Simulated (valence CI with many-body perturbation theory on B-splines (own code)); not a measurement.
**No89+: calculated level list**

Computed by relativistic CI+MBPT: three valence electrons over a frozen Dirac-Fock core [Ne], radial functions for each j: 11 s, 11 p, 10 d, 8 f, 5 g, 2 h, with the one-electron correlation potential Σ1 (screened to all orders), the two-electron term Σ2, the three-electron term Σ3, Breit, model QED; selected single and double excitations, second order for the rest, scaled by the run's own slope (own B-spline code, finite nucleus).

No measured spectrum was set against this ion. As an estimate, large intervals hold to a few tenths of a per cent, small ones and those within an open d or f shell to about a per cent.

Levels 1 to 45 of 157, with energies above the lowest level, (3s^2 3p1/2) J=1/2. "Leading %" is the weight of the configuration and term that name the level; weights of strongly mixed levels are sums over their largest components and can fall short, so below about 35 % the name and the second component can differ from the true leading terms, or belong to a minority configuration. In the jj column 3d3/2^4 stands for four electrons in 3d with j = 3/2. Lifetimes count E1, E2, E3, M1 and M2 decay at the calculated energies, and are blank where another channel may lead or the interval is too uncertain; long ones can be off by a factor of two.

| No. | Configuration | Term | J | E (Ry) | Leading % | Second component | Lifetime | g | Leading jj |
| --- | --- | --- | --- | --- | --- | --- | --- | --- | --- |
| 1 | 3s2 3p | 2P° | 1/2 | 0.00 | 100 |  |  | 0.624 | 3s^2 3p1/2 (100 %) |
| 2 | 3s 3p2 | 4P | 1/2 | 21.37 | 47 | 33 % 3s 3p2 2S | 10.4 ps | 2.000 | 3s 3p1/2^2 (100 %) |
| 3 | 3s2 3p | 2P° | 3/2 | 132.54 | 99 |  | 19.4 ps | 1.306 | 3s^2 3p3/2 (99 %) |
| 4 | 3s 3p2 | 4P | 3/2 | 150.21 | 85 | 11 % 3s 3p2 2D | 2.43 ps | 1.575 | 3s 3p1/2 3p3/2 (98 %) |
| 5 | 3s 3p2 | 2D | 5/2 | 152.33 | 65 | 35 % 3s 3p2 4P | 24.9 ps | 1.306 | 3s 3p1/2 3p3/2 (99 %) |
| 6 | 3s2 3d | 2D | 3/2 | 153.91 | 34 | 34 % 3s 3p2 2D | 137 fs | 0.960 | 3s 3p1/2 3p3/2 (65 %) |
| 7 | 3s 3p2 | 2P | 1/2 | 155.70 | 68 | 32 % 3s 3p2 4P | 15.2 fs | 1.295 | 3s 3p1/2 3p3/2 (100 %) |
| 8 | 3s2 3d | 2D | 3/2 | 159.30 | 63 | 23 % 3s 3p2 2D | 10.5 fs | 0.843 | 3s^2 3d3/2 (63 %) |
| 9 | 3s 3p 3d | 4F° | 3/2 | 173.28 | 66 | 17 % 3s 3p 3d 2D° | 8.07 ps | 0.592 | 3s 3p1/2 3d3/2 (92 %) |
| 10 | 3s 3p 3d | 2F° | 5/2 | 175.56 | 38 | 37 % 3s 3p 3d 4F° | 14.5 ps | 0.988 | 3s 3p1/2 3d3/2 (100 %) |
| 11 | 3p3 | 2P° | 3/2 | 175.73 | 31 | 18 % 3p3 2D° | 227 fs | 1.158 | 3p1/2^2 3p3/2 (62 %) |
| 12 | 3s 3p 3d | 4D° | 1/2 | 178.83 | 52 | 42 % 3s 3p 3d 2P° | 20.2 fs | 0.413 | 3s 3p1/2 3d3/2 (100 %) |
| 13 | 3s 3p 3d | 4D° | 3/2 | 180.46 | 21 | 20 % 3s 3p 3d 2P° | 10.8 fs | 1.251 | 3s 3p1/2 3d3/2 (70 %) |
| 14 | 3s2 3d | 2D | 5/2 | 183.84 | 99 |  | 595 fs | 1.175 | 3s^2 3d5/2 (99 %) |
| 15 | 3p2 3d | 2D | 3/2 | 198.94 | 43 | 32 % 3p2 3d 4F | 3.00 ps | 0.768 | 3p1/2^2 3d3/2 (99 %) |
| 16 | 3s 3p 3d | 4P° | 5/2 | 201.93 | 38 | 32 % 3s 3p 3d 4D° | 615 fs | 1.338 | 3s 3p1/2 3d5/2 (100 %) |
| 17 | 3s 3p 3d | 2F° | 7/2 | 203.71 | 41 | 36 % 3s 3p 3d 4F° | 703 fs | 1.212 | 3s 3p1/2 3d5/2 (100 %) |
| 18 | 3s 3p 3d | 2F° | 5/2 | 204.86 | 49 | 24 % 3s 3p 3d 2D° | 648 fs | 1.020 | 3s 3p1/2 3d5/2 (100 %) |
| 19 | 3s 3p 3d | 2P° | 3/2 | 205.16 | 39 | 30 % 3s 3p 3d 2D° | 316 fs | 1.113 | 3s 3p1/2 3d5/2 (98 %) |
| 20 | 3p2 3d | 2D | 5/2 | 227.23 | 37 | 18 % 3p2 3d 4D | 608 fs | 1.175 | 3p1/2^2 3d5/2 (99 %) |
| 21 | 3s 3p2 | 4P | 5/2 | 283.97 | 65 | 35 % 3s 3p2 2D | 63.2 fs | 1.431 | 3s 3p3/2^2 (100 %) |
| 22 | 3s 3p2 | 2S | 1/2 | 288.21 | 67 | 21 % 3s 3p2 4P | 20.8 fs | 1.942 | 3s 3p3/2^2 (99 %) |
| 23 | 3s 3p2 | 2P | 3/2 | 289.00 | 57 | 32 % 3s 3p2 2D | 10.3 fs | 1.175 | 3s 3p3/2^2 (100 %) |
| 24 | 3p3 | 2D° | 5/2 | 305.89 | 43 | 22 % 3s 3p 3d 4D° | 55.5 fs | 1.191 | 3s 3p3/2 3d3/2 (57 %) |
| 25 | 3p3 | 4S° | 3/2 | 307.13 | 35 | 28 % 3p3 2D° | 22.8 fs | 1.405 | 3p1/2 3p3/2^2 (63 %) |
| 26 | 3s 3p 3d | 4P° | 1/2 | 308.23 | 77 | 10 % 3s 3p 3d 4D° | 25.7 fs | 2.114 | 3s 3p3/2 3d3/2 (92 %) |
| 27 | 3s 3p 3d | 4D° | 3/2 | 308.49 | 33 | 18 % 3s 3p 3d 4P° | 12.6 fs | 1.230 | 3s 3p3/2 3d3/2 (72 %) |
| 28 | 3s 3p 3d | 2F° | 7/2 | 309.02 | 48 | 42 % 3s 3p 3d 4F° | 27.8 fs | 1.183 | 3s 3p3/2 3d3/2 (99 %) |
| 29 | 3p3 | 2P° | 1/2 | 309.25 | 63 | 19 % 3s 3p 3d 2P° | 19.4 fs | 0.631 | 3p1/2 3p3/2^2 (63 %) |
| 30 | 3p3 | 2D° | 5/2 | 309.62 | 35 | 23 % 3s 3p 3d 4F° | 13.1 fs | 1.112 | 3s 3p3/2 3d3/2 (64 %) |
| 31 | 3s 3p 3d | 2D° | 3/2 | 312.62 | 54 | 16 % 3s 3p 3d 4P° | 9.07 fs | 1.011 | 3s 3p3/2 3d3/2 (90 %) |
| 32 | 3s 3p 3d | 2F° | 5/2 | 313.80 | 48 | 21 % 3p3 2D° | 7.51 fs | 0.999 | 3s 3p3/2 3d3/2 (79 %) |
| 33 | 3s 3p 3d | 2P° | 1/2 | 314.82 | 49 | 28 % 3p3 2P° | 7.05 fs | 0.614 | 3s 3p3/2 3d3/2 (72 %) |
| 34 | 3p2 3d | 2F | 5/2 | 328.09 | 44 | 32 % 3p2 3d 4F | 45.1 fs | 0.943 | 3p1/2 3p3/2 3d3/2 (86 %) |
| 35 | 3p2 3d | 4F | 3/2 | 329.17 | 40 | 24 % 3p2 3d 4D | 25.1 fs | 0.859 | 3p1/2 3p3/2 3d3/2 (96 %) |
| 36 | 3p2 3d | 4D | 1/2 | 329.56 | 80 | 16 % 3p2 3d 2P | 20.3 fs | 0.164 | 3p1/2 3p3/2 3d3/2 (99 %) |
| 37 | 3p2 3d | 2G | 7/2 | 330.13 | 57 | 25 % 3p2 3d 2F | 22.5 fs | 0.987 | 3p1/2 3p3/2 3d3/2 (99 %) |
| 38 | 3s 3d2 | 4F | 3/2 | 332.06 | 37 | 16 % 3s 3d2 2D | 14.4 fs | 0.815 | 3s 3d3/2^2 (56 %) |
| 39 | 3s 3p 3d | 4F° | 9/2 | 332.21 | 100 |  | 35.9 ps | 1.305 | 3s 3p3/2 3d5/2 (100 %) |
| 40 | 3p2 3d | 4F | 5/2 | 332.47 | 25 | 24 % 3p2 3d 2D | 16.1 fs | 1.077 | 3p1/2 3p3/2 3d3/2 (73 %) |
| 41 | 3p2 3d | 2P | 1/2 | 332.94 | 26 | 25 % 3p2 3d 4P | 21.3 fs | 1.714 | 3p1/2 3p3/2 3d3/2 (72 %) |
| 42 | 3s 3p 3d | 2D° | 5/2 | 334.64 | 44 | 39 % 3s 3p 3d 4P° | 98.6 fs | 1.330 | 3s 3p3/2 3d5/2 (99 %) |
| 43 | 3s 3d2 | 4F | 3/2 | 334.76 | 33 | 25 % 3p2 3d 2D | 9.26 fs | 0.858 | 3p1/2 3p3/2 3d3/2 (58 %) |
| 44 | 3s 3p 3d | 4D° | 7/2 | 335.44 | 49 | 40 % 3s 3p 3d 2F° | 290 fs | 1.265 | 3s 3p3/2 3d5/2 (99 %) |
| 45 | 3s 3p 3d | 2D° | 3/2 | 336.04 | 45 | 34 % 3s 3p 3d 2P° | 128 fs | 1.119 | 3s 3p3/2 3d5/2 (99 %) |

The ionisation energy to 3s2 1S_0 of the next ion comes out as 15177 eV (NIST: 15200 ± 300 eV (theoretical)). All 157 levels together are meant to be complete up to 587.94 Ry.

Run time: the calculation behind this took 52 s on one thread of Intel Xeon Platinum 8559C (Emerald Rapids). The host was shared, so the time is rough.
